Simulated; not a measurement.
# Relative stability

The two ends of one reaction step of CH₆Cl₂OSi, singlet (PBE0-D4/def2-TZVP).

A:

```xyz
11
angstrom
Si -0.7144 -0.3888 -1.9652
Cl 1.2535 0.1556 -2.1859
H -1.2764 -0.4716 -3.3287
H -0.7984 -1.6644 -1.2389
Cl -1.7482 1.0668 -0.9762
H 1.4286 -0.4863 0.5015
O 0.5843 -0.6328 0.9351
C 0.3758 0.4025 1.8710
H -0.6074 0.2413 2.3133
H 0.3803 1.3922 1.4006
H 1.1223 0.3854 2.6737
```

B:

```xyz
11
angstrom
Si -1.1767 -0.2820 -0.9281
Cl 3.1402 -0.2732 -1.0434
H -0.7547 -0.7004 -2.2760
H -2.0895 -1.2362 -0.2598
Cl -2.1700 1.5055 -1.0464
H 1.8822 -0.2110 -0.7182
O 0.2027 -0.1146 -0.0561
C 0.2274 0.2574 1.3154
H -0.4236 -0.3935 1.9063
H -0.0905 1.2956 1.4363
H 1.2526 0.1521 1.6701
```

Basis: def2-TZVPP; cores frozen in the correlated methods. B3LYP uses VWN-RPA correlation.

(1) Which structure is lower at CCSD(T), and by how much? (An estimate is asked for; the value comes from the calculation.)

No T1 diagnostic of these runs exceeds 0.010.

Results:

(1) By the calculation: B, by 19.6 kJ/mol (electronic energy, against the other). By their contacts, A is a complex of SiH₂Cl₂ ([Cl][SiH2][Cl]) + CH₄O ([CH3][OH]) and B is a complex of CH₅ClOSi ([CH3][O][SiH2][Cl]) + HCl.

All methods give the same order:

| method | E(B) − E(A) (kJ/mol) |
| --- | --- |
| SPW92 | -21.2 |
| PBE-D4 | -10.6 |
| BLYP-D4 | -18.9 |
| r2SCAN-D4 | -14.2 |
| B97M-V | -13.0 |
| PBE0-D4 | -10.3 |
| B3LYP-D4 | -18.2 |
| r2SCAN0-D4 | -13.3 |
| BHLYP-D4 | -17.7 |
| CAM-B3LYP-D4 | -22.0 |
| wB97X-V | -13.3 |
| wB97M-V | -11.7 |
| B2PLYP | -20.1 |
| PBE-QIDH | -14.5 |
| RPA on PBE | -20.0 |
| HF | -17.6 |
| MP2 | -19.1 |
| CCSD | -19.4 |
| CCSD(T) | -19.6 |

Labels in which every atom is bracketed show which atoms are joined, not bond orders.

For scale, one of the runs: CCSD(T)/def2-TZVPP, 272 basis functions, launched by `dft run in.yaml --threads 8 --pin off --events-out ev --progress --plain --max-ram 19148MiB`. Time: 2 min of wall clock on 8 CPU threads of an Arm Neoverse V2; the host was shared. Peak host memory: 6.9 GiB.
